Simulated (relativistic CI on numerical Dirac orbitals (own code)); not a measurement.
Forbidden lines of Bk XXXI

These numbers are calculated, not measured: Dirac-Coulomb-Breit CI, separate exchange-only KLI orbitals for each configuration, a model potential for QED, unscaled Slater integrals (own radial code, finite nucleus).

Configuration list (outside the closed core [Kr] 4d10): 4f14.5s2.5p5, 4f14.5s.5p6, 4f14.5s2.5p4.5d, 4f14.5s.5p5.5d, 4f14.5s2.5p4.5f, 4f14.5s2.5p4.5g, 4f14.5s.5p5.5f, 4f13.5s2.5p6, 4f14.5p6.5d, 4f14.5s2.5p4.6s, 4f14.5s.5p4.5d2, 4f14.5s.5p5.5g, 4f14.5s2.5p3.5d.5f. Double excitations out of closed p, d and f shells are left out; levels of such configurations are missing from the list, as are those of other unlisted configurations, and high levels can miss mixing partners.

| λ vac (nm) | Lower | Upper | Type | A (s⁻¹) | gf | Branching (%) |
| --- | --- | --- | --- | --- | --- | --- |
| 4.2188 | 4f14.5s2.5p4.5d 2F_7/2 [8] | 4f14.5s2.5p3.5d.5f 2H_11/2 [160] | E2 | 3.79e+08 | 1.21e-03 | n/a |
| 4.3772 | 4f14.5s2.5p4.5d 4F_9/2 [9] | 4f14.5s.5p4.5d2 4H_13/2 [128] | E2 | 7.24e+07 | 2.91e-04 | n/a |
| 9.5117 | 4f14.5s2.5p5 2P°_3/2 [1] | 4f14.5s2.5p4.5d 2F_7/2 [8] | M2 | 6.61e+03 | 7.17e-08 | 23.3 |
| 9.6743 | 4f14.5s2.5p4.5f 4G°_11/2 [37] | 4f14.5s2.5p3.5d.5f 4I_15/2 [136] | M2 | 3.47e+03 | 7.80e-08 | n/a |
| 10.656 | 4f14.5s2.5p5 2P°_3/2 [1] | 4f14.5s2.5p4.5d 2F_7/2 [6] | M2 | 3.22e+01 | 4.39e-10 | 31.9 |
| 10.656 | 4f14.5s2.5p5 2P°_3/2 [1] | 4f14.5s2.5p4.5d 2F_7/2 [6] | E3 | 5.18e+01 | 7.05e-10 | 51.3 |
| 12.069 | 4f14.5s2.5p4.5d 2F_7/2 [8] | 4f14.5s2.5p4.5d 2F_7/2 [27] | E2 | 1.28e+05 | 2.24e-06 | 2.1 |
| 12.069 | 4f14.5s2.5p4.5d 2F_7/2 [8] | 4f14.5s2.5p4.5d 2F_7/2 [27] | M1 | 8.48e+05 | 1.48e-05 | 14.1 |
| 12.170 | 4f14.5s2.5p4.5d 4F_9/2 [9] | 4f14.5s2.5p4.5d 2F_7/2 [27] | E2 | 4.04e+05 | 7.18e-06 | 6.7 |
| 12.170 | 4f14.5s2.5p4.5d 4F_9/2 [9] | 4f14.5s2.5p4.5d 2F_7/2 [27] | M1 | 2.67e+06 | 4.74e-05 | 44.5 |
| 12.470 | 4f14.5s2.5p4.5d 4D_3/2 [3] | 4f14.5s2.5p4.5d 2G_7/2 [18] | E2 | 1.73e+05 | 3.24e-06 | 3.3 |
| 12.605 | 4f14.5s2.5p4.5d 2F_7/2 [8] | 4f14.5s2.5p4.5d 2G_9/2 [25] | E2 | 4.67e+05 | 1.11e-05 | 8.7 |
| 12.605 | 4f14.5s2.5p4.5d 2F_7/2 [8] | 4f14.5s2.5p4.5d 2G_9/2 [25] | M1 | 7.29e+05 | 1.74e-05 | 13.6 |
| 12.666 | 4f14.5s2.5p4.5d 2F_7/2 [8] | 4f14.5s2.5p4.5d 2F_5/2 [24] | M1 | 4.93e+06 | 7.12e-05 | 13.2 |
| 12.705 | 4f14.5s2.5p4.5d 4D_5/2 [4] | 4f14.5s2.5p4.5d 2G_7/2 [18] | E2 | 3.82e+05 | 7.39e-06 | 7.2 |
| 12.705 | 4f14.5s2.5p4.5d 4D_5/2 [4] | 4f14.5s2.5p4.5d 2G_7/2 [18] | M1 | 5.27e+05 | 1.02e-05 | 10.0 |
| 12.715 | 4f14.5s2.5p4.5d 4F_9/2 [9] | 4f14.5s2.5p4.5d 2G_9/2 [25] | E2 | 6.86e+05 | 1.66e-05 | 12.8 |
| 12.715 | 4f14.5s2.5p4.5d 4F_9/2 [9] | 4f14.5s2.5p4.5d 2G_9/2 [25] | M1 | 3.17e+06 | 7.69e-05 | 59.3 |
| 12.921 | 4f14.5s2.5p4.5d 2F_7/2 [6] | 4f14.5s2.5p4.5d 2G_7/2 [18] | E2 | 7.22e+05 | 1.45e-05 | 13.7 |
| 12.921 | 4f14.5s2.5p4.5d 2F_7/2 [6] | 4f14.5s2.5p4.5d 2G_7/2 [18] | M1 | 3.23e+06 | 6.47e-05 | 61.3 |
| 12.922 | 4f14.5s2.5p5 2P°_3/2 [1] | 4f14.5s2.5p5 2P°_1/2 [2] | E2 | 1.76e+06 | 8.84e-06 | 18.7 |
| 12.922 | 4f14.5s2.5p5 2P°_3/2 [1] | 4f14.5s2.5p5 2P°_1/2 [2] | M1 | 7.66e+06 | 3.84e-05 | 81.3 |
| 13.178 | 4f14.5s2.5p4.5d 2F_7/2 [8] | 4f14.5s2.5p4.5d 4D_7/2 [22] | E2 | 2.29e+05 | 4.77e-06 | 2.6 |
| 13.178 | 4f14.5s2.5p4.5d 2F_7/2 [8] | 4f14.5s2.5p4.5d 4D_7/2 [22] | M1 | 2.26e+06 | 4.71e-05 | 26.1 |
| 13.299 | 4f14.5s2.5p4.5d 4F_9/2 [9] | 4f14.5s2.5p4.5d 4D_7/2 [22] | E2 | 5.88e+05 | 1.25e-05 | 6.8 |
| 13.299 | 4f14.5s2.5p4.5d 4F_9/2 [9] | 4f14.5s2.5p4.5d 4D_7/2 [22] | M1 | 3.12e+06 | 6.61e-05 | 36.0 |
| 13.350 | 4f14.5s2.5p4.5d 2D_5/2 [11] | 4f14.5s2.5p4.5d 2F_7/2 [27] | E2 | 6.05e+05 | 1.29e-05 | 10.1 |
| 13.350 | 4f14.5s2.5p4.5d 2D_5/2 [11] | 4f14.5s2.5p4.5d 2F_7/2 [27] | M1 | 7.89e+05 | 1.69e-05 | 13.2 |
| 13.808 | 4f14.5s2.5p4.5d 2D_3/2 [7] | 4f14.5s2.5p4.5d 2G_7/2 [18] | E2 | 1.78e+05 | 4.06e-06 | 3.4 |
| 13.963 | 4f14.5s2.5p4.5d 2P_3/2 [12] | 4f14.5s2.5p4.5d 2F_7/2 [27] | E2 | 2.05e+05 | 4.79e-06 | 3.4 |
| 14.085 | 4f14.5s2.5p4.5d 2D_5/2 [11] | 4f14.5s2.5p4.5d 2F_5/2 [24] | M1 | 2.62e+06 | 4.67e-05 | 7.0 |
| 14.415 | 4f14.5s2.5p4.5d 2D_5/2 [13] | 4f14.5s2.5p4.5d 2F_7/2 [27] | M1 | 2.05e+05 | 5.12e-06 | 3.4 |
| 14.721 | 4f14.5s2.5p4.5d 2D_5/2 [11] | 4f14.5s2.5p4.5d 4D_7/2 [22] | M1 | 4.95e+05 | 1.29e-05 | 5.7 |
| 15.187 | 4f14.5s2.5p4.5d 2D_5/2 [13] | 4f14.5s2.5p4.5d 2G_9/2 [25] | E2 | 1.66e+05 | 5.74e-06 | 3.1 |
| 16.027 | 4f14.5s2.5p4.5d 2D_5/2 [13] | 4f14.5s2.5p4.5d 4D_7/2 [22] | M1 | 1.78e+06 | 5.48e-05 | 20.6 |
| 79.321 | 4f14.5s2.5p4.5d 4D_5/2 [4] | 4f14.5s2.5p4.5d 2F_7/2 [8] | M1 | 1.65e+04 | 1.24e-05 | 58.1 |
| 83.508 | 4f14.5s2.5p4.5d 2F_7/2 [6] | 4f14.5s2.5p4.5d 4F_9/2 [9] | M1 | 1.96e+04 | 2.05e-05 | 99.6 |
| 88.603 | 4f14.5s2.5p4.5d 2F_7/2 [6] | 4f14.5s2.5p4.5d 2F_7/2 [8] | M1 | 5.20e+03 | 4.90e-06 | 18.3 |
| 106.56 | 4f14.5s2.5p3.5d.5f 4I_13/2 [102] | 4f14.5s2.5p3.5d.5f 4I_15/2 [136] | M1 | 1.69e+04 | 4.61e-05 | n/a |
| 757.15 | 4f14.5s2.5p4.5d 4D_5/2 [4] | 4f14.5s2.5p4.5d 2F_7/2 [6] | M1 | 1.70e+01 | 1.17e-06 | 16.8 |

Terms are leading LS components. Brackets give the number of a level in order of energy, since labels repeat. The list gives strong lines, with weight on those to low levels, among the lowest 200 of 748 levels, so that lines to higher ones, which can be the strongest, are missing. Levels whose partners in the same complex of configurations lie outside the list can be far off, and so can their lines. Rates are taken at the computed energies, electric ones in the length gauge.

At this charge energies of transitions that change n are usually good to better than 1 %, and those within a shell (Δn = 0) to a few per cent.

LS names give the leading component of a level, which can be under half, so a name can repeat, a term be missing and a line seem to break the LS rules.

Time and hardware: the calculation behind this took 0.85 s of wall time on one thread of Intel Xeon 6975P-C (Granite Rapids). The host was shared, so the time is rough.
